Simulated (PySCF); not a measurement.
## `OC[C@@H]1[C@H]2C[C@H](C2)[C@H]1F`: 4 charge schemes on one density

Species: C₇H₁₁FO.
Numbering: `[OH:1][CH2:2][C@@H:3]1[C@H:4]2[CH2:5][C@H:6]([CH2:7]2)[C@H:8]1[F:9]` (hydrogens: H10 on O1; H11, H12 on C2; H13 on C3; H14 on C4; H15, H16 on C5; H17 on C6; H18, H19 on C7; H20 on C8)

Geometry (PBE0-D3(BJ)/def2-SVP, Å), atoms numbered from 1 in this order:
```xyz
20
C7H11FO angstrom
O      2.6130   -0.1744   -0.9825
C      1.6927   -1.0156   -0.3407
C      0.5348   -0.2489    0.2741
C     -0.6657   -1.0811    0.7499
C     -1.7181    0.0186    1.0134
C     -1.6374    0.1906   -0.5198
C     -1.4252   -1.3372   -0.5745
C     -0.2105    0.6932   -0.7002
F     -0.0825    2.0119   -0.3184
H      2.8829    0.5064   -0.3568
H      1.3257   -1.7124   -1.1110
H      2.1739   -1.6390    0.4399
H      0.9218    0.3742    1.1004
H     -0.4674   -1.8830    1.4749
H     -1.4318    0.8760    1.6416
H     -2.6856   -0.3895    1.3384
H     -2.4158    0.7005   -1.1032
H     -2.3630   -1.8900   -0.4228
H     -0.8786   -1.7644   -1.4305
H      0.1574    0.6144   -1.7358
```

Density: PBE0/pcSseg-1 (PySCF); schemes: Mulliken, IAO, Hirshfeld and ESP-fitted. One conformer (not necessarily the lowest) at the PBE0-D3(BJ)/def2-SVP geometry, without solvent, vibrations or thermal averaging.

Task: Tabulate the Mulliken, IAO, Hirshfeld and ESP-fitted charges.

Result: In e:

```tsv
atom	environment	Mulliken	IAO	Hirshfeld	ESP-fitted
O1	alcohol oxygen	-0.446	-0.545	-0.224	-0.628
C2	carbinol carbon (C–OH)	+0.181	-0.042	-0.001	+0.182
C3	sp3 CH carbon	-0.360	-0.150	-0.047	-0.176
C4	sp3 carbon at a ring junction	-0.241	-0.108	-0.025	+0.057
C5	four-membered-ring carbon	-0.090	-0.260	-0.073	-0.398
C6	sp3 carbon at a ring junction	-0.281	-0.121	-0.037	+0.167
C7	four-membered-ring carbon	-0.124	-0.263	-0.070	-0.499
C8	sp3 C–F carbon	+0.321	+0.172	+0.057	+0.045
F9	alkyl fluorine	-0.339	-0.332	-0.121	-0.238
H10	hydroxyl hydrogen	+0.228	+0.349	+0.165	+0.414
H11	methylene hydrogen	+0.108	+0.136	+0.040	+0.097
H12	methylene hydrogen	+0.108	+0.116	+0.032	0.000
H13	methine hydrogen	+0.130	+0.129	+0.031	+0.115
H14	methine hydrogen	+0.091	+0.128	+0.039	+0.077
H15	methylene hydrogen	+0.126	+0.130	+0.034	+0.145
H16	methylene hydrogen	+0.123	+0.135	+0.042	+0.144
H17	methine hydrogen	+0.099	+0.134	+0.042	+0.049
H18	methylene hydrogen	+0.129	+0.138	+0.043	+0.179
H19	methylene hydrogen	+0.121	+0.119	+0.036	+0.144
H20	methine hydrogen	+0.114	+0.137	+0.038	+0.122
```

Mean size of the charges over all atoms: ESP-fitted 0.194 e, Mulliken 0.188 e, IAO 0.182 e, Hirshfeld 0.060 e. Each set sums to the total charge, 0, to within 0.001 e. The Hirshfeld scheme weights the molecular density at each point by an atom's share of the summed free-atom densities.

Lowest charge. All schemes agree: Mulliken O1 (-0.446); IAO O1 (-0.545); Hirshfeld O1 (-0.224); ESP-fitted O1 (-0.628).

Highest charge. The schemes don't all agree: Mulliken C8 (+0.321); IAO H10 (+0.349); Hirshfeld H10 (+0.165); ESP-fitted H10 (+0.414).

Task: Sum the charges by element, for elements with more than one atom.

Result: 
| element | atoms | Mulliken | IAO | Hirshfeld | ESP-fitted |
| --- | --- | --- | --- | --- | --- |
| C | 7 | -0.594 | -0.773 | -0.195 | -0.621 |
| H | 11 | +1.378 | +1.651 | +0.541 | +1.486 |

Task: How closely do the schemes follow one another over all atoms?

Result: Correlation coefficient and root-mean-square difference: IAO with Hirshfeld 0.98, 0.138 e; IAO with ESP-fitted 0.87, 0.122 e; Hirshfeld with ESP-fitted 0.87, 0.187 e; Mulliken with IAO 0.87, 0.109 e; Mulliken with Hirshfeld 0.85, 0.154 e; Mulliken with ESP-fitted 0.67, 0.191 e.

Task: How many electrons does the ESP-fitted scheme count on C5?

Result: Z − q = 6 − (-0.398) = 6.398.

The run behind these numbers computed NMR shieldings as well. Time: 57 s of wall time. Hardware: an Arm Neoverse N1 with one thread, on a shared host.
